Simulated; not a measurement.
The numbers below are computed, except where a source is named.
Ionisation ladder of plutonium, from Pu66+ to Pu87+. Each ion is in the ground configuration listed by NIST, and IE = E(next ion) - E(this ion). Level of theory: scalar-relativistic Kohn-Sham, PBEsol, spin-polarised, spherical densities, finite nucleus; open shells are filled with parallel spins first (spin-orbit coupling, left out, can overturn this in heavy ions); Fermi nuclear charge, rms radius 5.8948 fm (a radial shooting solver on a logarithmic mesh with Libxc functionals).

species  configuration  E (hartree)  IE, Delta-SCF (eV)  <r> HOMO (bohr)  IE, NIST (eV)    kind  error (eV)
Pu66+        [Ar] 3d10  -25584.4168              7914.4            0.130           7830  theory       +84.4
Pu67+         [Ar] 3d9  -25293.5692              8088.4            0.129           7990  theory       +98.4
Pu68+         [Ar] 3d8  -24996.3253              8263.3            0.129           8170  theory       +93.3
Pu69+         [Ar] 3d7  -24692.6539              8438.9            0.128           8360  theory       +78.9
Pu70+         [Ar] 3d6  -24382.5308              8614.8            0.127           8540  theory       +74.8
Pu71+         [Ar] 3d5  -24065.9424              8841.5            0.126           8710  theory      +131.5
Pu72+         [Ar] 3d4  -23741.0232              9023.7            0.126           9130  theory      -106.3
Pu73+         [Ar] 3d3  -23409.4075              9206.8            0.125           9310  theory      -103.2
Pu74+         [Ar] 3d2  -23071.0654              9390.4            0.124           9520  theory      -129.6
Pu75+         [Ar] 3d1  -22725.9742              9574.4            0.124           9700  theory      -125.6
Pu76+             [Ar]  -22374.1226             10532.3            0.138          10230  theory      +302.3
Pu77+     [Ne] 3s2 3p5  -21987.0673             10695.2            0.137          10390  theory      +305.2
Pu78+     [Ne] 3s2 3p4  -21594.0264             10855.1            0.137          10570  theory      +285.1
Pu79+     [Ne] 3s2 3p3  -21195.1101             11065.8            0.136          10730  theory      +335.8
Pu80+     [Ne] 3s2 3p2  -20788.4502             11231.6            0.135          12060  theory      -828.4
Pu81+     [Ne] 3s2 3p1  -20375.6948             11394.4            0.135          12260  theory      -865.6
Pu82+         [Ne] 3s2  -19956.9580             12701.2            0.133          12660  theory       +41.2
Pu83+         [Ne] 3s1  -19490.1957             12885.4            0.133          12840  theory       +45.4
Pu84+             [Ne]  -19016.6660               27614           0.0511          26480  theory     +1134.2
Pu85+     [He] 2s2 2p5  -18001.8614               28056           0.0508          26920  theory     +1135.8
Pu86+     [He] 2s2 2p4  -16970.8286               28489           0.0506          27400  theory     +1088.6
Pu87+     [He] 2s2 2p3  -15923.8929               29074           0.0503          27840  theory     +1233.6

Reference values: NIST Atomic Spectra Database (exp. = measured, semi-emp. = semi-empirical, theory = theoretical value adopted there). The ionisation energy per charge of the ion left behind rises most, in proportion, at Pu84+ ([Ne]), from 153.40 to 324.87 eV. Open shells are spherical and high-spin; term and fine-structure splittings are not resolved. Spin-orbit splitting is averaged out at the scalar-relativistic level.

Run times: 23 timed runs behind this took 0.06 to 0.14 s of wall time each (median 0.1 s), on one thread (processor not recorded).
